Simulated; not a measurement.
Program: an electronic-structure code.

input.yaml

```yaml
crystal:
  lattice:
    - [8.025957, 0.0, 0.0]
    - [0.0, 8.025957, 0.0]
    - [0.0, 0.0, 8.025957]
  atoms:
    - { symbol: C, position: [0.64698147, 0.75246254, 0.47748233] }
    - { symbol: C, position: [0.66976344, 0.80907365, 0.31159719] }
    - { symbol: H, position: [0.76714924, 0.70868837, 0.54725817] }
    - { symbol: H, position: [0.5640726, 0.80796948, 0.55978034] }
    - { symbol: H, position: [0.58587185, 0.61719988, 0.47324919] }
    - { symbol: H, position: [0.72964014, 0.92673396, 0.29427376] }
    - { symbol: H, position: [0.72991709, 0.71847289, 0.2261283] }
    - { symbol: H, position: [0.55832029, 0.84398, 0.25730801] }
    - { symbol: O, position: [0.09203339, 0.50155108, 0.43044575] }
    - { symbol: C, position: [0.11363262, 0.34252749, 0.44583142] }
    - { symbol: O, position: [0.11586937, 0.27053562, 0.58219177] }
    - { symbol: H, position: [0.04021134, 0.54082702, 0.53469022] }
    - { symbol: H, position: [0.0924955, 0.27317956, 0.32709514] }
    - { symbol: O, position: [0.51865032, 0.4745094, 0.75937046] }
    - { symbol: C, position: [0.46768369, 0.54163688, 0.91040546] }
    - { symbol: O, position: [0.36218579, 0.63480923, 0.95867793] }
    - { symbol: H, position: [0.4569699, 0.52578831, 0.66198195] }
    - { symbol: H, position: [0.56440413, 0.4908878, 0.99615433] }
    - { symbol: O, position: [1.04681154, 0.46492181, 0.05142413] }
    - { symbol: C, position: [0.92008966, 0.39139207, -0.02952152] }
    - { symbol: O, position: [0.7875434, 0.34722138, 0.03739855] }
    - { symbol: H, position: [1.03212727, 0.52993881, 0.16490588] }
    - { symbol: H, position: [0.98689866, 0.35014408, -0.14180317] }
    - { symbol: O, position: [0.11386589, 0.74957275, 0.16900559] }
    - { symbol: C, position: [0.09938491, 0.91040506, 0.15035463] }
    - { symbol: O, position: [0.18455493, 1.01821261, 0.21622035] }
    - { symbol: H, position: [0.23078447, 0.70193062, 0.18147557] }
    - { symbol: H, position: [-0.00325907, 0.95252455, 0.07136811] }
    - { symbol: O, position: [0.44776547, 0.17773626, 0.93642801] }
    - { symbol: C, position: [0.4772149, 0.02026428, 0.91068052] }
    - { symbol: O, position: [0.58878661, -0.06864413, 0.96234884] }
    - { symbol: H, position: [0.55286105, 0.24428236, 0.94114724] }
    - { symbol: H, position: [0.38897161, -0.05925048, 0.84551678] }
    - { symbol: O, position: [0.79928983, 0.93834062, 0.74718514] }
    - { symbol: C, position: [0.94529134, 0.9884266, 0.77612648] }
    - { symbol: O, position: [0.96763855, 1.10259655, 0.86516363] }
    - { symbol: H, position: [0.70735399, 0.97736313, 0.81376756] }
    - { symbol: H, position: [1.02264804, 0.9067503, 0.72042079] }
basis:
  ecutwfc: 420.0
kpoints:
  mp_grid: { grid: [1, 1, 1] }
hamiltonian:
  xc: lda
scf:
  occupations: { method: fermi_dirac, width: 0.05 }
  lower_state_search: "off"
  max_iter: 84
md:
  timestep: 0.5
  n_steps: 25
  ensemble: nve
  temperature: 1000.0
  initial_velocities: maxwell_boltzmann
  seed: 217524
  friction: 0.01
```

Command:

```bash
$ dft run input.yaml --threads 1 --pin off --max-ram 3072MiB --backend cpu --events-out ev --progress --plain --runs-dir out
```

Q: Does this input run?

A: The program refused the input.

```
Error: invalid value for `md.friction`: only applies to ensemble: nvt_langevin or npt_langevin — drop it or switch ensemble
```

The LDA dynamics run behind this (38 atoms in its input) lasted 0.03 s of wall time on one thread of Arm Neoverse V1. The host was shared, and the program was a development build.
